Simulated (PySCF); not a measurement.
# Correlation energy of As⁻ (arsenic, charge -1)

[Ar] 3d10 4s2 4p4, high-spin 3P determinant. All numbers are calculated (PySCF 2.14, scalar relativity by spin-free X2C-1e, in aug-cc-pVTZ-DK). Frozen: [Ar] 3d10; 6 electrons correlated.

```csv
level,correlation energy (mhartree)
CCSD,-116.74
(T),-5.19
CCSD(T),-121.93
```

Diagnostics: T1 = 0.013, D1 = 0.0269, largest double amplitude 0.045.

Problem. Is a single reference adequate?

Solution. Yes, within this model without spin-orbit coupling: T1 lies below 0.03 and no double amplitude reaches 0.07.
